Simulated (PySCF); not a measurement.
In(F)2(OH)(OH2) (F2H3InO2), SMILES O.[OH][In]([F])[F] (of its parts, which are bonded in the computed structure), neutral, multiplicity 1.

Coordinates come from a B3LYP-D3(BJ)/def2-SVP optimisation. The def2 effective core potentials stand for the cores of In; spin–orbit coupling is left out. The values are those of a single conformer.

Calculation: TDA-CAM-B3LYP/def2-SVPD (PySCF).

Vertical excitations. Gas-phase values at a fixed geometry.

Computed lowest excited states:
```
state  energy (eV)  λ (nm)      f                                                                 main pairs
-----  -----------  ------  -----  -------------------------------------------------------------------------
S1            5.41     229  0.025                                                             HOMO→LUMO 94 %
S2            6.51     191  0.153                                                           HOMO−1→LUMO 77 %
S3            6.85     181  0.016                                                           HOMO−4→LUMO 84 %
S4            6.87     180  0.055                                                           HOMO−2→LUMO 70 %
S5            7.09     175  0.029                                                           HOMO−3→LUMO 82 %
S6            7.26     171  0.039                                                           HOMO−5→LUMO 82 %
S7            8.08     154  0.073                                         HOMO−6→LUMO 55 %, HOMO→LUMO+1 23 %
S8            8.19     151  0.054      HOMO→LUMO+2 31 %, HOMO→LUMO+1 30 %, HOMO−6→LUMO 11 %, HOMO→LUMO+3 8 %
S9            8.28     150  0.042     HOMO→LUMO+2 38 %, HOMO→LUMO+1 16 %, HOMO−6→LUMO 12 %, HOMO→LUMO+3 10 %
S10           8.44     147  0.028  HOMO−1→LUMO+1 38 %, HOMO−7→LUMO 23 %, HOMO→LUMO+1 13 %, HOMO−1→LUMO+3 7 %
T1            4.89     254      0                                                             HOMO→LUMO 91 %
T2            5.29     234      0                                                           HOMO−1→LUMO 90 %
T3            6.31     197      0                                                           HOMO−2→LUMO 84 %
T4            6.43     193      0                                                           HOMO−4→LUMO 83 %
```
Triplets are in the Tamm–Dancoff approximation.
